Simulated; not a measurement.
Ca (SMILES [Ca+]), charge +1, doublet.

The program was given this input:
Input:
```yaml
crystal:
  periodic: [false, false, false]
  atoms:
    - {symbol: Ca, position_ang: [0.00000000, 0.00000000, 0.00000000]}
basis:
  gaussian:
    orbitals: 6-311G__.json
hamiltonian:
  xc: cam_b3lyp
total_charge: 1
magnetization: {spin_polarized: true, initial_magnetization: 1}
```
The basis file holds 6-311G** in the JSON format of the Basis Set Exchange.

Problem. What does this run give for the total energy, <S^2>, number of basis functions?

Solution. 
| Property | Value |
|---|---|
| total energy | -677.3604 Eh |
| <S^2> | 0.750 |
| number of basis functions | 39 |
